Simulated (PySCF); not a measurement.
Po⁺: ionisation energy

Po⁺ [Xe] 4f14 5d10 6s2 6p3 (4S) → Po²⁺ [Xe] 4f14 5d10 6s2 6p2 (3P), as a difference of total energies. All numbers are calculated (PySCF 2.14, scalar relativity through the core potential, in aug-cc-pVQZ-PP with ECP60MDF). Correlated levels: valence: 5s2 5p6 5d10 frozen. The calculations carry no spin-orbit coupling.

| method | ionisation energy (eV) |
| --- | --- |
| UHF | 17.468 |
| LDA | 18.038 |
| PBE | 17.830 |
| PBE0 | 17.933 |
| r2SCAN | 18.068 |
| BLYP | 17.608 |
| TPSS | 17.808 |
| PW91 | 17.900 |
| B2PLYP | 17.796 |
| MP2 (valence) | 17.861 |
| SCS-MP2 (valence) | 17.747 |

**Question.** How much does correlation contribute at MP2 (valence)?

**Answer.** 17.861 − (17.468) = 0.393 eV, measured against UHF.

Spin-orbit coupling is strong in these open shells (close to jj coupling). The scalar numbers leave it out and a first-order estimate fails, so it can dominate the gap to the real levels.

Errors of the correlated levels include the incompleteness of this basis and the frozen core.

For comparison: 19.3 ± 1.7 eV (semi-empirical (NIST evaluation); NIST Atomic Spectra Database, ionization energies).
